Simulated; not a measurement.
All-electron atom: neutral darmstadtium in [Hg] 5f14 6p5.5 6d9 7s1 6f0.5 (fractional occupations, a model configuration).

All-electron calculation, Dirac Kohn-Sham, PBE, spin-unpolarised, spherical densities, finite nucleus; open shells are shared between the two j in proportion to 2j + 1; Fermi nuclear charge, rms radius 6.05 fm (estimated from 0.836 A^(1/3) + 0.57 fm). Program: a radial shooting solver on a logarithmic mesh with Libxc functionals.

Energy parts (hartree):
part                        energy
total                  -45060.8082
kinetic                 63025.0274
electron-nucleus      -123576.2476
Hartree                 16167.7737
exchange-correlation     -677.3616

Orbitals (lengths in bohr, moments of r in powers of bohr; <r^-3> diverges for s and p1/2; r(max) is where P^2 peaks):
orbital      occ.  eigenvalue (hartree)      <r^2>    r(max)      <r^-3>
1s1/2           2             -6695.634  0.0001504  0.005544           -
2s1/2           2             -1348.148   0.002141   0.03588           -
2p1/2           2             -1312.963   0.001388   0.02368           -
2p3/2           4             -953.3905   0.002537   0.03533       69090
3s1/2           2             -359.1818    0.01411    0.1030           -
3p1/2           2             -341.9058    0.01234   0.09384           -
3p3/2           4             -255.3611    0.01831    0.1165       18610
3d3/2           4             -228.1016    0.01342   0.08816        3368
3d5/2           6             -212.9663    0.01495   0.09375        2277
4s1/2           2             -101.3847    0.06356    0.2282           -
4p1/2           2             -92.95668    0.06174    0.2225           -
4p3/2           4             -68.49428    0.08598    0.2640        5407
4d3/2           4             -55.31689    0.08191    0.2501       953.7
4d5/2           6             -51.28727    0.08887    0.2609       622.0
4f5/2           6             -33.97269    0.07670    0.2139       168.1
4f7/2           8             -32.79671    0.07977    0.2185       152.8
5s1/2           2             -25.72379     0.2481    0.4561           -
5p1/2           2             -21.99722     0.2582    0.4608           -
5p3/2           4             -15.11359     0.3571    0.5397        1513
5d3/2           4              -9.67005     0.4074    0.5597       239.1
5d5/2           6              -8.68453     0.4434    0.5824       152.5
6s1/2           2              -4.50195      1.064    0.9137           -
6p1/2     1.83333              -3.20373      1.233    0.9634           -
5f5/2           6              -2.33719     0.6458    0.6346       29.29
5f7/2           8              -2.13979     0.6789    0.6475       26.07
6p3/2     3.66667              -1.85135      1.874     1.162       274.8
6d3/2         3.6              -0.43188      3.684     1.429       24.48
7s1/2           1              -0.42811      7.353     2.185           -
6d5/2         5.4              -0.33667      4.391     1.523       14.07
6f5/2    0.214286              -0.01041      774.6     26.95  0.00008099
6f7/2    0.285714              -0.01041      774.6     26.95  0.00008098

The highest occupied level is 6f7/2 at -0.283 eV. The density falls to 0.001 e/bohr^3 at r = 4.27 bohr. Summed over all electrons, <r^2> = 461.8 bohr^2, which gives a Langevin (diamagnetic) susceptibility term of -366 x 10^-6 cm^3/mol. The electron density at the nucleus is 2.917e+07 e/bohr^3.

The calculation behind this took 0.71 s (wall time) on one thread (processor not recorded).
